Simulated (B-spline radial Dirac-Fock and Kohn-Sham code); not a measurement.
**Ionisation of each subshell: Es⁸⁷⁺**

System: einsteinium as Es⁸⁷⁺, [Ne] 3s2; nuclear rms radius 5.8505 fm (A = 252).

Calculated with an atomic code on a B-spline grid, using multi-electron Dirac-Fock with separately optimised hole states, Breit and Lamb-shift corrections added in first order. No correlation. Energies are counted from the vacuum level.

All terms are in eV, carry their sign (relaxation lowers the binding energy) and add up to the binding energy; ⟨r⟩ is the mean radius of the orbital in the initial state.

```csv
subshell,−ε (Koopmans),relaxation,Gaunt,retardation,self-energy,vacuum polarisation,binding energy,⟨r⟩ (bohr)
K (1s),148750.1,-33.77,-654.77,56.40,-465.33,130.06,147782.7,0.012
L1 (2s),35762.6,-4.75,-80.14,5.76,-82.73,22.50,35623.3,0.050
L2 (2p1/2),34953.2,-7.91,-136.24,9.93,-11.51,3.61,34811.1,0.040
L3 (2p3/2),29245.2,-4.50,-78.65,19.85,-8.73,-0.51,29172.7,0.051
M1 (3s),14493.4,-0.32,-21.82,2.46,-22.56,6.15,14457.3,0.123
```

For the deepest level, K (1s), the Breit terms make up -0.405 % of the binding energy, QED -0.227 % and orbital relaxation -0.023 %.

Going to the tabulated ground configuration of the next ion removes an electron from M1 (3s), computed at 14457.3 eV. NIST lists 14460 ± 250 eV as the ionisation energy of this species (theoretical), +2.69 eV from the computed value, within the stated uncertainty.
